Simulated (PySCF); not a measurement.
Cost against size for one kind of job: PySCF, GIAO PBE0/pcSseg-1 NMR shielding, non-relativistic, gas phase; work: shieldings, charges and field gradients. Hardware: Arm Neoverse V1, one thread (shared host). Times come from a shared host and carry two figures at best.

```tsv
species (SMILES)	atoms	electrons	basis functions	SCF cycles	wall time
FC(F)=CBr	6	66	114	12	?
CCC/C(F)=C(/C)F	18	64	186	13	30 s
CC[Si@@H](C#N)[AsH][SiH3]	17	96	207	12	43 s
CSC/P=P/CCP	19	96	219	14	47 s
CC(=O)NCCC(C)C	24	72	228	14	?
CN(C)C[P-]C(C)(C)C	26	82	245	14	57 s
CC(C)C[P@@](C)(=O)CC#N	24	86	247	16	72 s
C=CC[C@H](C#CC)SCC	24	84	247	15	?
```

Estimate the withheld figures.

`FC(F)=CBr`: 7.3 s; `CC(=O)NCCC(C)C`: 46 s; `C=CC[C@H](C#CC)SCC`: 67 s.

With all rows, how does the wall time grow with the number of basis functions N?

A straight line through log(time) against log(N) has slope 2.8 between N = 114 and 247, and the rows scatter about it by a factor of about 1.1 (standard error of the fit). This is a fit to these rows, whose iteration counts differ, not the method's formal scaling.
